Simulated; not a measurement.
Family: H-ended C [110] rods of face-fused adamantane cages. Gas-phase values, no solvent. Each species was relaxed from one start; no search for lower structures was made at this level. Strings in code marks are SMILES. All members: neutral, multiplicity 1. Level: PBE0-D3(BJ)/def2-SVP // PBE-D3(BJ)/def2-SVP.  The removal energy is E(N − 1 electrons) − E(N electrons) at the parent's geometry; ε(HOMO) is measured against the vacuum level.

| species | −ε(HOMO) (eV) | vertical ionisation energy (Delta-SCF) (eV) |
|---|---|---|
| C54H60 rod of 12 cages | 6.47 | 7.43 |
| C46H52 rod of 10 cages | 6.53 | 7.55 |
| C30H36 rod of 6 cages `C1C2CC3C4CC56CC78CC9CC%10C%11CC%12%13CC(C2)(C(C14)C5C%12C%107)C3C6C%13C8C%11C9` | 6.77 | withheld |
| C22H28 rod of 4 cages `C1C2CC3C4CC56CC7CC8C9CC(C2)(C(C14)C85)C3C6C9C7` | 7.02 | 8.35 |
| C14H20 rod of 2 cages `C1C2CC3C4CC5CC(C14)C(C2)C3C5` | 7.45 | 8.99 |
| C10H16 rod of 1 cage `C1C2CC3CC1CC(C2)C3` | 7.81 | 9.49 |

Q: Fit vertical ionisation energy (Delta-SCF) = a + b·x to the 5 complete rows by least squares, with x = −ε(HOMO) in eV. Give a, b and the rms residual, and predict the withheld value.

A: Means of the 5 rows: x̄ = 7.056, ȳ = 8.362 eV. Σ(x − x̄)² = 1.3451 and Σ(x − x̄)(y − ȳ) = 2.0716, so b = 1.540 and a = ȳ − b·x̄ = -2.504 eV. The rms residual is 0.029 eV. At x = 6.77 the line gives 7.92 eV. The run for C30H36 rod of 6 cages `C1C2CC3C4CC56CC78CC9CC%10C%11CC%12%13CC(C2)(C(C14)C5C%12C%107)C3C6C%13C8C%11C9` gave 7.97 eV, so the line is off by 0.05 eV, within twice the rms residual.

Codes: unnamed code.
